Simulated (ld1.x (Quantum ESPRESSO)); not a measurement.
**Configuration tests for Bk (TM)**

```
Element                 : berkelium (Bk)
Generator               : ld1.x (Quantum ESPRESSO) 7.5
Type                    : norm-conserving Troullier–Martins (Kleinman–Bylander form)
Functional              : PBE
Relativity              : scalar-relativistic
Frozen core             : [Rn]
Valence charge          : 11
Reference configuration : 5f9 6d0 7s1.75 7p0.25
Partial waves           : 7s (bound): rc 2.50 bohr; 6d (bound, empty): rc 2.65 bohr; 5f (bound): rc 1.50 bohr; 7p (bound): rc 4.98 bohr
Local potential         : the p channel
Core correction         : none
```

Energies are relative to the spin-unpolarised reference configuration 5f9 6d0 7s1.75 7p0.25; without spin polarisation the order of configurations can differ from experiment.

Question: Give the all-electron excitation energy and the error of the potential for: 5f9 6d0 7s2 7p0; 5f9 6d0 7s1 7p0; 5f9 6d0 7s0 7p0; 5f8 6d0 7s2 7p0; 5f8 6d1 7s1 7p0; 5f9 6d0 7s1 7p1; 5f8 6d1 7s2 7p0.

Answer:

```json
{"valence configuration": "5f9 6d0 7s2 7p0", "charge": "0", "ΔE all-electron (eV)": "-0.768", "error AE − PS (meV)": "+1.5"}
{"valence configuration": "5f9 6d0 7s1 7p0", "charge": "+1", "ΔE all-electron (eV)": "5.756", "error AE − PS (meV)": "+22"}
{"valence configuration": "5f9 6d0 7s0 7p0", "charge": "+2", "ΔE all-electron (eV)": "17.935", "error AE − PS (meV)": "+234"}
{"valence configuration": "5f8 6d0 7s2 7p0", "charge": "+1", "ΔE all-electron (eV)": "8.562", "error AE − PS (meV)": "-713"}
{"valence configuration": "5f8 6d1 7s1 7p0", "charge": "+1", "ΔE all-electron (eV)": "10.700", "error AE − PS (meV)": "-656"}
{"valence configuration": "5f9 6d0 7s1 7p1", "charge": "0", "ΔE all-electron (eV)": "2.422", "error AE − PS (meV)": "+8.3"}
{"valence configuration": "5f8 6d1 7s2 7p0", "charge": "0", "ΔE all-electron (eV)": "3.448", "error AE − PS (meV)": "-568"}
```

Cost: the calculation behind this took 2.5 s on one thread (processor not recorded).
